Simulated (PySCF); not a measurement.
The gradient vanishes at this geometry of [PbH3]−.

```xyz
4

Pb    -0.0002     0.0000     0.0000
H      1.7447     0.0000     0.0000
H     -0.8727     1.5112     0.0000
H     -0.8727    -1.5112     0.0000
```
Charge -1, spin multiplicity 1.

**Question.** Minimum or saddle, according to B3LYP-D3(BJ)/def2-SVPD with def2 ECPs, restricted, density fitting in PySCF 2.14.0?

**Answer.** First-order saddle, 1453i cm⁻¹. Modes (cm⁻¹): 1453i, 554, 554, 1820, 1830, 1831. The lowest imaginary mode moves mainly H2, H3, H4. Stepping along it and relaxing lowers the energy by 2.48 eV: the bonds are kept, in a shape that is pyramidal, angles summing to 274° (that point against this one: H–Pb 1.90 against 1.74 Å; sorted bond angles differing by up to 29°), and the point group is then C3v (minimum). Grid noise in these wavenumbers is a few cm⁻¹. Spin–orbit coupling is left out, which matters for heavy atoms.
